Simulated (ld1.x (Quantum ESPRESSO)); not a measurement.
**Scattering properties, ultrasoft potential for Hg (Z = 80)**

ld1.x (Quantum ESPRESSO) 7.5 input, shortened:

```
&input
   title='Hg', zed=80., rel=1, dft='PBE', iswitch=3,
   config='[Xe] 4f14 5d10 6s1.75 6p0.25'
 /
 &inputp
   pseudotype=3, tm=.true., lloc=-1, rcloc=2.05,
   nlcc=.false.
 /
6
6S  1  0   1.75   0.00  2.15  2.50  0.0
6S  1  0   0.00   0.40  2.15  2.50  0.0
6P  2  1   0.25   0.00  2.35  2.50  0.0
6P  2  1   0.00   1.00  2.35  2.50  0.0
5D  3  2  10.00   0.00  1.70  2.15  0.0
5D  3  2   0.00  -0.45  1.70  2.15  0.0
 &test
   configts(1)='5d10 6s1.75 6p0.25'
 /
```

The phase is arctan(r·u′/u) with u = r·R(r), unwrapped; energies in Ry, scanned from -3 to 5 Ry. A pole is an energy at which the radial function vanishes at the test radius. The pseudo phase is shifted by a multiple of π to meet the all-electron one at the reference energy, and phase errors are pseudo minus all-electron; the curves can meet again beyond the range given. Levels narrower than the energy grid can be missing from the lists of poles.

For each channel, where are the poles, and over which energies does the pseudopotential scatter like the atom?

```
channel  radius (bohr)  reference energy (Ry)  poles, all-electron  poles, pseudo  unbroken range about the reference energy with phases within 0.05 rad  phase error 1 Ry above the reference energy (rad)
      s           2.72                  -0.53                 0.94     0.94, 1.05                                                              below 1.0                                             +0.000
      p           2.72                  -0.10                 2.54           2.59                                                              below 4.8                                             -0.000
      d           2.72                  -0.77                -0.55          -0.55                                                        the whole range                                             -0.000
```

Phases in the s channel:

```json
{"E (Ry)": "-3.00", "all-electron": "1.307", "pseudo": "1.306"}
{"E (Ry)": "-2.52", "all-electron": "1.265", "pseudo": "1.265"}
{"E (Ry)": "-2.04", "all-electron": "1.198", "pseudo": "1.197"}
{"E (Ry)": "-1.56", "all-electron": "1.064", "pseudo": "1.064"}
{"E (Ry)": "-1.08", "all-electron": "0.692", "pseudo": "0.691"}
{"E (Ry)": "-0.60", "all-electron": "-0.516", "pseudo": "-0.516"}
{"E (Ry)": "-0.12", "all-electron": "-1.242", "pseudo": "-1.242"}
{"E (Ry)": "0.36", "all-electron": "-1.455", "pseudo": "-1.455"}
{"E (Ry)": "0.84", "all-electron": "-1.555", "pseudo": "-1.555"}
{"E (Ry)": "1.32", "all-electron": "-1.620", "pseudo": "-4.761"}
{"E (Ry)": "1.80", "all-electron": "-1.673", "pseudo": "-4.813"}
{"E (Ry)": "2.28", "all-electron": "-1.725", "pseudo": "-4.864"}
{"E (Ry)": "2.76", "all-electron": "-1.788", "pseudo": "-4.923"}
{"E (Ry)": "3.24", "all-electron": "-1.879", "pseudo": "-5.006"}
{"E (Ry)": "3.72", "all-electron": "-2.044", "pseudo": "-5.149"}
{"E (Ry)": "4.20", "all-electron": "-2.447", "pseudo": "-5.469"}
{"E (Ry)": "4.68", "all-electron": "-3.444", "pseudo": "-6.321"}
```

Cost: the calculation behind this took 1.9 s on one thread (processor not recorded).
